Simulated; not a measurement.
Problem. Predict a relaxed structure of Cd(vinyl)2 (C₄H₆Cd), charge 0, singlet, at PBE0-D4/def2-SVP.

Solution. 
Cartesian coordinates in Å:
```
Cd 0.3964 -0.2361 0.1568
C -0.7940 -1.3097 1.5067
C -1.8156 -0.7838 2.1967
H -0.5908 -2.3772 1.6748
H -2.1148 0.2682 2.1128
H -2.4187 -1.3825 2.8934
C 1.5657 0.8482 -1.2030
C 1.1789 1.1654 -2.4464
H 2.5646 1.1944 -0.9003
H 0.2060 0.8756 -2.8620
H 1.8223 1.7375 -3.1293
```
Point group C2 (tolerance 0.1 Å). The metal has 2 neighbours: C 2.10 Å, C 2.10 Å. This is one stationary point.

In the def2 sets Cd takes a core potential; there is no spin–orbit coupling.

Cost: the PBE0-D4/def2-SVP relaxation behind this (11 atoms in its input) took 36 s of wall time on 4 threads of Arm Neoverse V1. The host was shared, so the time is rough. The program was a development build.
